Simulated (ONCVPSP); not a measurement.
How hard is this protactinium (Pa) ONCV potential?

- Element: Pa
- Generator: ONCVPSP 4.0.1
- Type: optimised norm-conserving Vanderbilt (ONCV)
- Functional: revPBE
- Relativity: scalar-relativistic
- Frozen core: [Xe] 4f14 5d10
- Valence charge: 13
- Reference configuration: 5f1.5 6s2 6p6 6d1.5 7s2
- Partial waves: 6s+7s: rc 2.75 bohr, ncon 4, nbas 7, qcut 3.4 1/bohr, 3 projectors, debl 3.7 Ha; 6p: rc 2.40 bohr, ncon 4, nbas 7, qcut 6.9 1/bohr, 1 projector; 6d: rc 3.45 bohr, ncon 4, nbas 9, qcut 4.8 1/bohr, 3 projectors, debl 2.8 Ha; 5f: rc 2.10 bohr, ncon 3, nbas 8, qcut 7.9 1/bohr, 2 projectors, debl 1.1 Ha
- Local potential: polynomial inside 1.70 bohr (lpopt 5, dvloc0 0 Ha)
- Core correction: Teter function, fcfact 2.75, rcfact 1.65

Q: For each optimised wave give the share of its norm inside rc, the residual kinetic energy above qcut (Ha) and the cutoffs (Ha) for errors of 10, 1, 0.1 and 0.01 mHa per electron.

A:

```tsv
wave	norm inside rc	residual KE	10 mHa	1 mHa	0.1 mHa	0.01 mHa
6s	0.985	1.2e-04	2.2	3.0	6.3	16.4
7s	0.146	5.0e-04	2.0	4.8	15.0	22.2
s projector 3	0.126	8.0e-02	9.9	25.6	30.3	34.1
6p	0.834	6.0e-08	9.5	13.3	16.2	18.7
6d	0.651	5.9e-10	3.4	4.8	6.1	7.2
d projector 2	0.160	2.8e-06	5.2	6.3	8.3	9.9
d projector 3	0.137	6.3e-05	7.8	9.9	12.0	22.0
5f	0.817	3.1e-06	21.2	24.8	27.5	30.3
f projector 2	0.185	1.1e-05	21.7	25.6	28.8	31.7
```

The occupied waves need 25 Ha and 28 Ha for 1 and 0.1 mHa. Note: no bound ghost flagged; GHOST(+) flagged for s at 105.9 eV, d at 224.4 eV.

Run time: the ONCVPSP run behind this needed 5.8 s (wall time) on one thread (processor not recorded).
